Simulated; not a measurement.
Results at the PBE0-D4/def2-TZVP geometry: LUMO energy (PBE0/def2-TZVPP) -0.54 eV; HOMO energy (B3LYP/def2-TZVPP) -6.57 eV; HOMO energy (PBE0/def2-TZVPP) -6.79 eV.

Each molecule was computed in one conformer, which needn't be the lowest.

**Question.** Which molecule gave them?
A. `CC[C@@]12[C@H]3[C@H]4[C@H]5[C@@H]1[Hf]4532([CH3])([Cl])[N](C)C`
B. `C[N](C)[Ti]1234([OH])([N](C)C)[C@H]5[C@@H]1[C@@H]2[C@@H]3[C@H]54`
C. `[OH][Zr]12345678([F])([C@H]9[C@@H]1[C@@H]2[C@@H]3[C@H]94)[C@H]1[C@@H]5[C@@H]6[C@@H]7[C@H]18`
D. `C[N](C)[Ti]1234([CH3])([NH2])[C@@H]5[C@H]1[C@H]2[C@@]3(C)[C@@H]54`

**Answer.** C. The others give `C[N](C)[Ti]1234([CH3])([NH2])[C@@H]5[C@H]1[C@H]2[C@@]3(C)[C@@H]54`: -0.95, -5.82, -6.00; `CC[C@@]12[C@H]3[C@H]4[C@H]5[C@@H]1[Hf]4532([CH3])([Cl])[N](C)C`: -0.73, -6.08, -6.26; `C[N](C)[Ti]1234([OH])([N](C)C)[C@H]5[C@@H]1[C@@H]2[C@@H]3[C@H]54`: -0.82, -5.62, -5.80.

B3LYP here is the variant with VWN-RPA as its local correlation; programs differ in this.

Wall-clock times of runs on species here (24 to 31 atoms): PBE0-D4/def2-TZVPP single point (4 runs), 2.4 to 4.4 s each; PBE0-D4/def2-TZVP relaxation (4 runs), 31 to 73 s each. They ran on one NVIDIA H100 GPU, with 10 to 11 threads of AMD EPYC 7R13. The hosts were shared, so the times are rough. The program was a development build.
